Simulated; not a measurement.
Nd2+, configuration [Xe] 4f4 (the NIST ground configuration). Calculated with a radial shooting solver on a logarithmic mesh with Libxc functionals: scalar-relativistic Kohn-Sham, PBEsol, spin-unpolarised, spherical densities, point nucleus.

X-ray form factor f0, the Fourier transform of the density (f0(0) = 58):

sin(theta)/lambda (1/angstrom)  f0 (electrons)
0.05                                    57.241
0.1                                     55.140
0.15                                    52.134
0.2                                     48.724
0.25                                    45.315
0.3                                     42.147
0.4                                     36.792
0.5                                     32.523
0.6                                     28.956
0.8                                     23.336
1                                       19.508
1.25                                    16.469
1.5                                     14.261
2                                       10.435

Time and hardware: the calculation behind this took 0.2 s (wall time) on one thread (processor not recorded).
